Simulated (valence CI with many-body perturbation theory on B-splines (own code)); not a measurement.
# Level structure of No LXXXVII

Computed by valence CI with perturbative core correlation (CI+MBPT): six valence electrons over a frozen Dirac-Fock core [Ne], a basis of 9 s, 9 p, 8 d, 6 f, 3 g, 1 h functions for each j, with the one-electron correlation potential Σ1, the two-electron term Σ2, the three-electron term Σ3, Breit, model QED; selected CI, second order for the rest, scaled by the run's own slope (own B-spline code, finite nucleus).

The last digits are not significant, and no measured levels were compared; by estimate large intervals hold to a few tenths of a per cent, small ones and those within an open d or f shell to about a per cent. Among the levels kept, up to 1400 cm⁻¹ of a level comes from second order outside the variational space, and about a tenth of that is noise between levels of different J, which matters for small intervals.

Levels 46 to 56 of 56, with energies above the lowest level, (3s^2 3p1/2^2 3p3/2^2) J=2. "Leading %" is the weight of the configuration and term that name the level; weights of strongly mixed levels are sums over their largest components and can fall short, and the name can then belong to a minority configuration. In the jj column 3d3/2^4 stands for four electrons in 3d with j = 3/2. Lifetimes count E1, E2, E3, M1 and M2 decay at the calculated energies, and are blank where another channel may lead or the interval is too uncertain; long ones can be off by a factor of two.

```tsv
No.	Configuration	Term	J	E (eV)	Leading %	Lifetime	Leading jj	Second component
46	3s²3p³3d	³G°	5	2468.3	100	38.4 ps	3s^2 3p1/2 3p3/2^2 3d5/2 (100 %)	
47	3s3p⁴3d	³D	2	2473.1	28	65.7 fs	3s 3p1/2^2 3p3/2^2 3d3/2 (81 %)	15 % 3s3p⁴3d ¹D
48	3s²3p³3d	³D°	1	2474.0	50	1.14 ps	3s^2 3p1/2 3p3/2^2 3d5/2 (99 %)	28 % 3s²3p³3d ¹P°
49	3s²3p³3d	¹S°	0	2476.8	57	1.29 ps	3s^2 3p1/2 3p3/2^2 3d5/2 (99 %)	42 % 3s²3p³3d ³P°
50	3s²3p²3d²	⁵G	3	2485.6	22	20.8 fs	3s^2 3p1/2 3p3/2 3d3/2^2 (70 %)	14 % 3s²3p²3d² ³F
51	3s²3p²3d²	³H	4	2486.0	36	52.9 fs	3s^2 3p1/2 3p3/2 3d3/2^2 (93 %)	17 % 3s²3p²3d² ¹G
52	3s²3p³3d	³D°	2	2498.8	43	7.04 ps	3s^2 3p1/2 3p3/2^2 3d5/2 (100 %)	40 % 3s²3p³3d ³P°
53	3s3p⁴3d	³D	1	2498.9	22	16.4 fs	3s 3p1/2^2 3p3/2^2 3d3/2 (59 %)	17 % 3s²3p²3d² ⁵F
54	3s3p⁴3d	³D	2	2505.0	17	12.1 fs	3s 3p1/2^2 3p3/2^2 3d3/2 (65 %)	12 % 3s3p⁴3d ³F
55	3s²3p³3d	¹F°	3	2508.0	36	31.1 ps	3s^2 3p1/2 3p3/2^2 3d5/2 (100 %)	33 % 3s²3p³3d ³F°
56	3s²3p³3d	³D°	2	2513.2	49	327 fs	3s^2 3p1/2 3p3/2^2 3d5/2 (99 %)	16 % 3s²3p³3d ¹D°
```

The run behind this took 6.2 min (wall time) on one thread of Intel Xeon at 2.3 GHz. The host was shared with other jobs, which can slow a run.
